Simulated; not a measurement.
Results of a calculation; reference values are marked as such.
Rn IX, 78 electrons, occupied as [Xe] 4f14 5d10 (the NIST ground configuration). Code: a radial shooting solver on a logarithmic mesh with Libxc functionals. Model: non-relativistic Kohn-Sham, PBE, spin-polarised, spherical densities, point nucleus; relativity is left out, which matters for an element this heavy.

Unscreened Slater integrals over Kohn-Sham orbitals (hartree). They are taken over the spin-up orbitals.

\begin{tabular}{lr}
integral & value \\ \hline
F0(5d,5d) & 0.87162 \\
F2(5d,5d) & 0.46543 \\
F4(5d,5d) & 0.31648 \\
F0(5d,5p) & 0.92660 \\
F2(5d,5p) & 0.49115 \\
G1(5d,5p) & 0.61988 \\
G3(5d,5p) & 0.39103 \\
F0(5d,5s) & 0.94610 \\
G2(5d,5s) & 0.47323 \\
F0(5d,4f) & 1.1071 \\
F2(5d,4f) & 0.28613 \\
F4(5d,4f) & 0.13682 \\
G1(5d,4f) & 0.081707 \\
G3(5d,4f) & 0.084498 \\
G5(5d,4f) & 0.070102 \\
F0(5p,5p) & 0.99597 \\
F2(5p,5p) & 0.54064 \\
F0(5p,5s) & 1.0213 \\
G1(5p,5s) & 0.71104 \\
F0(5p,4f) & 1.2372 \\
F2(5p,4f) & 0.36313 \\
G2(5p,4f) & 0.10935 \\
G4(5p,4f) & 0.10026 \\
F0(5s,5s) & 1.0492 \\
F0(5s,4f) & 1.2910 \\
G3(5s,4f) & 0.11799 \\
F0(4f,4f) & 2.2799 \\
F2(4f,4f) & 1.1664 \\
F4(4f,4f) & 0.75084 \\
F6(4f,4f) & 0.54598 \\
\end{tabular}

Time and hardware: the calculation behind this took 0.23 s (wall time) on one thread (processor not recorded).
